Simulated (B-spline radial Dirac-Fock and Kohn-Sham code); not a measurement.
**Form factor and incoherent scattering function of Ti**

System: the free titanium atom, configuration [Ar] 3d4 (an excited configuration).

Model: Dirac-Fock orbitals of the configuration average with a finite nucleus. Program: an atomic code on a B-spline grid. f₀ is the Fourier transform of the spherical electron density, S the Waller-Hartree incoherent function, and s = sin θ/λ.

```
s (Å⁻¹)      f₀       S
      0  22.000   0.000
   0.04  21.549   0.678
   0.05  21.317   1.001
   0.07  20.760   1.716
   0.09  20.123   2.442
   0.11  19.443   3.130
   0.14  18.395   4.074
   0.18  17.001   5.208
   0.23  15.325   6.511
   0.29  13.485   7.955
   0.36  11.655   9.464
   0.46   9.686  11.265
   0.59   8.075  13.006
   0.74   6.999  14.394
   0.94   6.021  15.732
    1.2   4.864  17.106
   1.52   3.579  18.385
   1.92   2.448  19.422
   2.44   1.690  20.185
    3.1   1.299  20.741
   3.93   1.061  21.197
   4.98   0.825  21.564
   6.31   0.575  21.807
```

f₀ starts at the number of electrons, 22, and has fallen to half at s ≈ 0.39 Å⁻¹. The sum of ⟨r²⟩ over the electrons is 40.64 bohr². It fixes the forward electron scattering factor, f_e(0) = (a₀/3)Σ⟨r²⟩ = 7.169 Å.

Values without a named source are computed, but for edge energies of neutral atoms, which are taken from tables.
